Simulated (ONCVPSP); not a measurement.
Pseudopotentials across the periodic table

Generated with ld1.x 7.5 (TM, RRKJ, ultrasoft, PAW), atompaw 4.2 or ONCVPSP 4.0.1. The cutoff is in Ry: for ld1.x and atompaw files where the sum of valence levels is converged to 10 mRy in a Bessel basis, for ONCV files where the hardest occupied wave has 1 mHa per electron of residual kinetic energy. The error is the largest all-electron minus pseudo excitation energy over each file’s own four to seven test configurations (ionisations up to +4, promotions, holes and added fractions of an electron), all of which were solved. The labels leave out finer settings (local radius, basis sizes, second energies), which also bear on the numbers. Spin-polarised tests are not counted. The rows are a selection from randomly drawn settings: files with unsolved tests, undetermined cutoffs or missed reference levels are left out.

A true bound ghost makes a file unfit for plane-wave use even where its test errors are small: the radial tests pick states by their node count and pass the ghost by.

```csv
element,potential,cutoff (Ry),largest error (meV),bound ghosts
V,"ONCV, LDA (Perdew-Wang 92), scalar-relativistic, rc 1.90/1.00/1.45 (spd), local smoothed, core correction no, reference 3s2 3p6 3d3 4s1.75, qcut 5.8/9.8/12.6, projectors 2/2/2",101,+23,none
Rh,"ONCV, Wu-Cohen, scalar-relativistic, rc 2.75/1.35/2.10/2.35 (spdf), local smoothed, core correction no, reference 4p6 4d8 5s1, qcut 1.9/10.6/6.2/4.6, projectors 2/2/1/3",82,+38,"s, f"
Ce,"ONCV, BLYP, fully relativistic, rc 2.90/3.25/1.30/1.15 (spdf), local smoothed, core correction yes, reference 4d10 4f1 5s2 5p6 5d1 6s1.75 6p0.25, qcut 4.9/4.8/13.2/14.5, projectors 3/3/3/2",177,-0.8,"s, p3/2, p1/2"
Ta,"ONCV, PBE, scalar-relativistic, rc 2.90/2.65/2.30 (spd), local smoothed, core correction yes, reference 5d3 6s2, qcut 2.4/2.6/8, projectors 2/1/3",27,-710,none
Cf,"ONCV, PBE, scalar-relativistic, rc 2.40/2.40/2.55/1.15 (spdf), local f, core correction yes, reference 5f10 6s2 6p6 7s2, qcut 4.9/5.2/3.7/10.8, projectors 2/1/2/0",157,-41,"s, p"
```

Question: Fill in the row for C: ONCV, PBEsol, scalar-relativistic, rc 1.30/1.85 (sp), local smoothed, core correction no, reference 2s1.75 2p2.25, qcut 4.2/8.9, projectors 2/2.

Answer: cutoff 100 Ry, largest error +211 meV, bound ghosts: none.

Question: Fill in the row for Fr: ONCV, PBE, scalar-relativistic, rc 1.95/2.20/4.00 (spd), local smoothed, core correction yes, reference 6s2 6p6 6d1, qcut 2.6/3.1/2, projectors 3/2/2.

Answer: cutoff 109 Ry, largest error +2.4 meV, bound ghosts: s.

Time and hardware: 7 timed runs behind this took 2.6 to 18 s of wall time each (median 6.2 s), on one thread (processor not recorded).
